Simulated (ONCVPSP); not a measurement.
**Hf (Z = 72): ONCV pseudisation with BLYP, scalar-relativistic reference atom.**

ONCVPSP 4.0.1 was run on this input:

```
# ATOM AND REFERENCE CONFIGURATION
# atsym  z   nc   nv     iexc    psfile
  Hf 72.00   12    2  -106131      upf
#
#   n    l    f
    1    0    2.00
    2    0    2.00
    2    1    6.00
    3    0    2.00
    3    1    6.00
    3    2   10.00
    4    0    2.00
    4    1    6.00
    4    2   10.00
    4    3   14.00
    5    0    2.00
    5    1    6.00
    5    2    3.00
    6    0    1.00
#
# PSEUDOPOTENTIAL AND OPTIMIZATION
# lmax
    2
#
#   l,   rc,      ep,       ncon, nbas, qcut
    0    3.15    0.00    4    9    2.00
    1    3.40    0.04    3    6    2.30
    2    3.10    0.00    4    8    5.20
#
# LOCAL POTENTIAL
# lloc, lpopt,  rc(5),   dvloc0
    4    5    2.90    2.00
#
# VANDERBILT-KLEINMAN-BYLANDER PROJECTORs
# l, nproj, debl
    0    3    2.70
    1    2    1.70
    2    2    2.70
#
# MODEL CORE CHARGE
# icmod, fcfact, rcfact
    0    0.00    0.00
#
# LOG DERIVATIVE ANALYSIS
# epsh1, epsh2, depsh
   -2.00    5.00    0.02
#
# OUTPUT GRID
# rlmax, drl
    6.00    0.01
#
# TEST CONFIGURATIONS
# ncnf
    4
# nvcnf
#   n    l    f
    2
    5    2    2.00
    6    0    2.00
#
    2
    5    2    2.00
    6    0    1.00
#
    2
    5    2    2.00
    6    0    0.00
#
    2
    5    2    1.00
    6    0    0.00
#
```

Command:

```bash
oncvpsp.x < Hf.dat > Hf.out
```

Output (shortened: citation, most of the input echo, consistency checks and plot data are left out):

```
[... start of the log left out ...]

   2   1       -0.043957       -0.036889     13.08

   3   2       -0.069253       -0.068375     35.70

 Testing for highly-localized positive-energy ghosts
       l    <radius>/rc     E Basis Diag.   E Cutoff

       0        0.500707        6.242913     44.60  WARNING - GHOST(+)

Test configuration 0

   n   l     f        eae           eps        diff
   1   0  2.0000-2399.50806508
   2   0  2.0000 -410.31555383
   2   1  6.0000 -360.26349004
   3   0  2.0000  -93.44083489
   3   1  6.0000  -78.49180303
   3   2 10.0000  -60.80413012
   4   0  2.0000  -18.77234077
   4   1  6.0000  -13.86851171
   4   2 10.0000   -7.53467654
   4   3 14.0000   -0.56041251
   5   0  2.0000   -2.40568017
   5   1  6.0000   -1.25373311
   5   2  3.0000   -0.06925318   -0.06925333   -1.46D-07
   6   0  1.0000   -0.17108170   -0.17108201   -3.12D-07

    Total energies and differences
      AE_ref= -1.50790402D+04  AE_tst= -1.50790402D+04  dif=  0.00D+00
      PS_ref= -2.64764954D+00  PS_tst= -2.64764954D+00  dif= -1.64D-14
      PSP excitation error=  1.64D-14

Test configuration 1

sratom123: lschfb convergence ERROR n,l,iter=   4   3   5
```

The run stopped because the all-electron bound-state solver failed for one shell.

The run took about 3.7 s on one core of a shared server CPU.
